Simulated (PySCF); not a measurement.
NiCpH(PH3), C₅H₉NiP (singlet state).
Geometry (PBE0-D3(BJ)/def2-SVP, Å), atoms numbered from 1 in this order:
```xyz
16
C5H9NiP angstrom
Ni     0.1715   -0.0555   -0.5044
C      1.6880   -0.0498    0.8633
C      0.8185   -1.1377    1.2048
C     -0.4539   -0.5869    1.4530
C     -0.3584    0.8450    1.3361
C      0.9751    1.1801    1.0255
H      2.7412   -0.1421    0.6026
H      1.0878   -2.1920    1.2150
H     -1.3583   -1.1388    1.7067
H     -1.1793    1.5447    1.4894
H      1.3779    2.1801    0.8769
H      1.0039   -0.2488   -1.6806
P     -1.2765   -0.0530   -1.9788
H     -1.1844    0.8913   -3.0379
H     -2.6643    0.1348   -1.7053
H     -1.4229   -1.2052   -2.7999
```

The closed-shell ground state was solved at several levels (PySCF, density fitting, gas phase, non-relativistic).

```json
{"level": "PBE0/pcSseg-1 (pcSseg-2 on Ni)", "basis functions": "227", "HOMO (eV)": "-5.49", "LUMO (eV)": "-0.83", "gap (eV)": "4.66", "dipole (D)": "2.45"}
{"level": "PBE/pcSseg-1 (pcSseg-2 on Ni)", "basis functions": "227", "HOMO (eV)": "-4.15", "LUMO (eV)": "-2.02", "gap (eV)": "2.13", "dipole (D)": "2.12"}
{"level": "B3LYP/pcSseg-1 (pcSseg-2 on Ni)", "basis functions": "227", "HOMO (eV)": "-5.23", "LUMO (eV)": "-1.12", "gap (eV)": "4.11", "dipole (D)": "2.35"}
```

(1) What might CAM-B3LYP/def2-SVPD (230 basis functions) give for the same quantities?

(2) Over all these levels, which gives the widest orbital gap and which the narrowest?

(3) In the pcSseg-1 (pcSseg-2 on Ni) basis, how does the gap go with the fixed share of exact exchange?

(4) How far do the dipole and the HOMO energy spread over the levels?

## Answers

(1) HOMO -6.82 eV, LUMO 0.01 eV, gap 6.83 eV, dipole 2.41 D.

(2) CAM-B3LYP/def2-SVPD (range-separated hybrid) has the widest, 6.83 eV, and PBE/pcSseg-1 (pcSseg-2 on Ni) (GGA) the narrowest, 2.13 eV. Functional and basis both differ between the two, so the spread mixes both effects.

(3) PBE (0 %) 2.13 eV; B3LYP (20 %) 4.11 eV; PBE0 (25 %) 4.66 eV. Each rise in the share widens the gap here.

(4) The dipole runs from 2.12 to 2.45 D (mean 2.33 D) and the HOMO from -6.82 to -4.15 eV.

Wall times with 16 atoms in the input: PBE0/pcSseg-1 Ni:pcSseg-2 NMR shielding, 41 s; B3LYP/pcSseg-1 Ni:pcSseg-2 NMR shielding, 60 s; PBE/pcSseg-1 Ni:pcSseg-2 NMR shielding, 1.7 min; TDDFT CAM-B3LYP/def2-SVPD, 2.3 min. They ran on one thread of AMD EPYC 9B45. This isn't a like-for-like benchmark. The hosts were shared with other jobs.
